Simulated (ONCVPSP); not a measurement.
**Configuration tests for Pa (Z = 91) (ONCV)**

```
Element                 : protactinium (Pa)
Generator               : ONCVPSP 4.0.1
Type                    : optimised norm-conserving Vanderbilt (ONCV)
Functional              : PBEsol
Relativity              : scalar-relativistic
Frozen core             : [Xe] 4f14 5d10
Valence charge          : 13
Reference configuration : 5f1 6s2 6p6 6d2 7s2
Partial waves           : 6s+7s: rc 2.70 bohr, ncon 3, nbas 6, qcut 4.4 1/bohr, 2 projectors; 6p: rc 2.65 bohr, ncon 4, nbas 8, qcut 5.4 1/bohr, 2 projectors, debl 3.1 Ha; 6d: rc 3.00 bohr, ncon 4, nbas 8, qcut 3.7 1/bohr, 3 projectors, debl 0.8 Ha; 5f: rc 1.45 bohr, ncon 4, nbas 8, qcut 8.3 1/bohr, local
Local potential         : the f channel
Core correction         : polynomial model core, fcfact 0.2
```

Energies are relative to the spin-unpolarised reference configuration 5f1 6s2 6p6 6d2 7s2; without spin polarisation the order of configurations can differ from experiment.

```csv
valence configuration,charge,ΔE all-electron (eV),error AE − PS (meV)
5f2 6s2 6p6 6d1 7s2,0,-1.024,-66
5f2 6s2 6p6 6d1 7s0,+2,17.416,-34
```

(1) What are ΔE and the potential's error for 5f2 6s2 6p6 6d1 7s1.5?

(2) What are ΔE and the potential's error for 5f2 6s2 6p6 6d1 7s1?

Levels in the configuration 5f2 6s2 6p6 6d1 7s1.5:

| level | all-electron (eV) | pseudo (eV) |
| --- | --- | --- |
| 5f | -5.211 | -5.218 |
| 6s | -48.592 | -48.294 |
| 6p | -25.279 | -25.237 |
| 6d | -5.015 | -5.049 |
| 7s | -6.610 | -6.591 |

Note: ghosts flagged at negative energy: s at -42.7 eV; GHOST(+) flagged for p at 45.2 eV, d at 112.1 eV. A true bound ghost makes a file unfit for plane-wave use.

Answers

(1) ΔE = 1.669 eV all-electron; the error (AE − PS) is -59 meV.

(2) ΔE = 5.604 eV all-electron; the error (AE − PS) is -51 meV.

Timing: the ONCVPSP run behind this needed 21 s (wall time) on one thread (processor not recorded).
